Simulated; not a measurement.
A nudged elastic band was laid between two geometries of CH8AlNSi (12 atoms, charge 0, multiplicity 1).

The calculation used an electronic-structure code, RKS PBE-D4/6-31G.

- movable images: 9
- climbing image: yes
- spring: 5.0 eV/Å²
- optimiser: quadratic models (default)
- start path: IDPP
- force threshold: 0.05 eV/Å
- iteration limit: 53
- end points: relaxed

First end point:

```xyz
12
Properties=species:S:1:pos:R:3
C -0.400 1.416 -0.315
N -0.020 0.064 0.162
Al 0.053 -0.352 1.933
Si 0.367 -1.127 -1.143
H -1.288 1.376 -0.977
H -0.646 2.071 0.538
H 0.425 1.892 -0.881
H -0.331 0.847 2.947
H 0.493 -1.851 2.329
H -0.818 -1.290 -2.082
H 1.544 -0.652 -1.982
H 0.698 -2.450 -0.493
```

Last end point:

```xyz
12
Properties=species:S:1:pos:R:3
C 0.367 1.460 -0.105
N -0.060 0.062 0.148
Al -0.975 -0.410 1.651
Si 0.395 -1.126 -1.138
H -0.077 1.856 -1.039
H 0.049 2.115 0.725
H 1.468 1.536 -0.193
H -1.288 0.794 2.681
H -1.387 -1.958 1.825
H -0.101 -2.489 -0.718
H -0.217 -0.738 -2.475
H 1.904 -1.157 -1.328
```

Question: What changes between the two ends?

Answer: No bond is made or broken. The dihedral Al3–N2–Si4–H12 goes from 2 to -121°. The two ends are copies of one structure, up to a mirror image or an exchange of like atoms.

Question: Give the energies along the band, and the barrier.

Answer: The run converged. The highest image is number 5 of 0 to 10, 2.2 kcal/mol above the ends, which have the same energy within 2 meV. A vibrational analysis at the climbing image gives one clearly imaginary mode, 148i cm⁻¹: a first-order saddle point. Limits of this set-up: no polarisation functions.

```csv
image,path coordinate (Å),energy (kcal/mol),dihedral Al3–N2–Si4–H12 (°)
0,0.00,0.0,2
1,0.47,0.2,-11
2,0.95,0.7,-24
3,1.42,1.3,-37
4,1.90,1.9,-49
5,2.37,2.2,-60
6,2.84,1.9,-72
7,3.31,1.4,-84
8,3.78,0.7,-96
9,4.25,0.2,-108
10,4.72,0.0,-121
```

Question: What is the geometry of the highest image?

Answer: 
```xyz
12
Properties=species:S:1:pos:R:3
C 0.193 1.501 -0.201
N -0.043 0.077 0.151
Al -0.687 -0.415 1.781
Si 0.344 -1.153 -1.127
H -0.414 1.814 -1.072
H -0.082 2.149 0.650
H 1.255 1.693 -0.442
H -0.995 0.770 2.834
H -0.887 -2.000 2.011
H -0.875 -1.959 -1.535
H 0.856 -0.402 -2.340
H 1.412 -2.132 -0.677
```

Question: What are the harmonic wavenumbers there?

Answer: 148i, 162, 177, 238, 279, 285, 472, 523, 545, 638, 653, 691, 848, 878, 890, 918, 1084, 1118, 1174, 1452, 1492, 1506, 1829, 1856, 2089, 2101, 2120, 2947, 3014, 3045 cm⁻¹.

The run took 2.6 min on 1 CPU thread of a shared host.
